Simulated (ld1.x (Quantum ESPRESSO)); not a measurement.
## LDA (PZ) PAW dataset for Sn (Z = 50), fully relativistic all-electron reference.

- Element: tin (Sn)
- Generator: ld1.x (Quantum ESPRESSO) 7.5
- Type: PAW
- Functional: LDA (PZ)
- Relativity: fully relativistic
- Frozen core: [Kr]
- Valence charge: 14
- Reference configuration: 4d10 5s2 5p2
- Partial waves: 5s (bound): rcut 1.35, rcutus 1.75 bohr; 5s channel at -0.2 Ry: rcut 1.35, rcutus 1.75 bohr; 5p (bound): rcut 1.65, rcutus 2.20 bohr; 5p channel at 0.75 Ry: rcut 1.65, rcutus 2.20 bohr; 4d (bound): rcut 1.15, rcutus 1.50 bohr; 4d channel at -0.55 Ry: rcut 1.15, rcutus 1.50 bohr
- Local potential: all-electron potential smoothed inside 1.50 bohr (lloc = -2)
- Core correction: a·sin(br)/r model core, default radius (core density twice the valence density)
- Augmentation charge: BESSEL, radius 1.30 bohr

Open shells are filled in proportion to 2j + 1 (rel_dist='average').

All-electron outer shells of the reference configuration (LDA (PZ), scalar-relativistic, ld1.x):

```
shell  level (eV)  outermost node (bohr)  outermost maximum (bohr)
   4s     -133.65                   0.40                      0.74
   4p      -89.56                   0.41                      0.79
   4d      -25.90                   0.39                      0.88
   5s      -10.81                   0.98                      2.01
   5p       -3.87                   1.09                      2.55
```

Q: Is a potential produced?

A: No. ld1.x (Quantum ESPRESSO) 7.5 stopped with "run_pseudo: Errors in PS-KS equation": the pseudo-atom solver did not find the valence states with the expected number of nodes, which is the usual sign of a ghost state. Before that it printed "Warning: n=1, l=0 expected 0 nodes, found 1".

Timing: the run behind this lasted 1.1 s of wall time on one thread (processor not recorded).
